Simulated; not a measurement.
All-electron atom: Sm II in [Xe] 4f6 6s1. Calculated with a radial shooting solver on a logarithmic mesh with Libxc functionals: scalar-relativistic Kohn-Sham, exchange-only PBE, spin-polarised, spherical densities, finite nucleus; open shells are filled with parallel spins first (spin-orbit coupling, left out, can overturn this in heavy ions); Fermi nuclear charge, rms radius 5.0819 fm.

Radial electron density D(r) = 4 pi r^2 rho(r):

r (bohr)  D(r) (e/bohr)  spin D(r)
0.002839          18.52   0.000855
0.003332          23.17    0.00106
0.00391           28.68    0.00130
0.004552          34.72    0.00155
0.005341          41.87    0.00182
0.006218          49.24    0.00209
0.007297          57.32    0.00234
0.008563          65.25    0.00252
0.009969          72.07    0.00259
0.0117            77.80    0.00250
0.01373           81.38    0.00220
0.01598           82.38    0.00170
0.01876           80.93   0.000997
0.02201           77.68   0.000225
0.02562           74.34  -0.000383
0.03007           72.57  -0.000639
0.03529           74.61  -0.000299
0.04108           80.95   0.000553
0.04821           91.28    0.00156
0.05657           102.0    0.00178
0.06586           108.4   0.000348
0.07728           107.5   -0.00279
0.09069           98.93   -0.00444
0.1056            88.20    0.00328
0.1239            81.37     0.0370
0.1442            83.24      0.116
0.1693            91.17      0.285
0.1986            95.51      0.587
0.2312            88.16       1.05
0.2714            68.87       1.77
0.3185            48.43       2.74
0.3707            38.56       3.83
0.4351            39.95       4.97
0.5105            44.82       5.82
0.5944            43.92       6.16
0.6975            35.56       5.98
0.8185            24.74       5.38
0.9529            16.98       4.55
1.118             12.59       3.54
1.312             10.28       2.49
1.528             8.259       1.60
1.793             5.810      0.905
2.104             3.519      0.532
2.449             1.957      0.411
2.874             1.031      0.400
3.346            0.6135      0.395
3.926            0.3941      0.338
4.608            0.2461      0.236
5.364            0.1365      0.135
6.295           0.05909     0.0590
7.387           0.01931     0.0193
8.6            0.004837    0.00484
10.09         0.0007591   0.000759

D(r) has 4 maxima, at r = 0.0157, 0.0702, 0.195, 0.540 bohr, and minima at 0.0303, 0.129, 0.389 bohr, inside which lie 1.95, 11.14, 29.16 electrons.

Time and hardware: the calculation behind this took 0.37 s on one thread (processor not recorded).
